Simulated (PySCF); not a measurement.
C2H6Se, charge +1, doublet, geometry from GFN2-xTB (a state made from the parent by changing its charge; the spin is typed, not shown lowest). Base run: HF/STO-3G in PySCF.

Here is a job for PySCF.
```python
from pyscf import gto, scf

mol = gto.Mole()
mol.atom = '''
    C     1.43646973   -0.33192309    0.77233591
    Se    0.01776368    0.16430934   -0.42584659
    C    -1.49741081   -0.23176581    0.68859745
    H     1.39335021   -1.40350688    0.97191605
    H     2.39274490   -0.08971693    0.31358720
    H     1.33371012    0.20249750    1.71688143
    H    -1.44849712   -1.26424698    1.03489391
    H    -2.41075515   -0.07687321    0.11817061
    H    -1.49887155    0.42746234    1.55773464
'''
mol.basis = 'sto-3g'
mol.charge = 1
mol.spin = 1
mol.verbose = 4
mol.build()

mf = scf.UHF(mol)
mf.kernel()
```

The base run was repeated with changes; each row names its change, and settings that it needs were set with it.

| change | ΔE vs base (kcal/mol) | <S^2> | SCF cycles |
|---|---|---|---|
| base | 0.000 | 0.759 | 11 |
| reference = restricted open-shell | 1.05 | 0.750 | 8 |
| charge = 3; multiplicity = 2 | 946.9 | 0.761 | 13 |
| charge = 2; multiplicity = 3 | 375.7 | 2.007 | 12 |
| charge = 1; multiplicity = 4 | 218.5 | 3.755 | 11 |
| charge = 0; multiplicity = 1 | -132.8 | 0.000 | 7 |
| charge = 1; multiplicity = 6 | 415.5 | 8.760 | 13 |
| charge = 2; multiplicity = 1 | 378.7 | 0.000 | 9 |
| charge = 2; multiplicity = 3; reference = restricted open-shell | 376.6 | 2.000 | 10 |

Open shells are given as the SCF converged; they aren't shown to be the lowest states, and a large step between rows can be another state.

All states are at the same geometry, so the differences are vertical. Another spin state of an ion may lie lower. Anions depend strongly on diffuse functions, and one that lies above the neutral species isn't bound at this level. A row whose <S^2> is well above S(S+1) is a mixture of spin states.
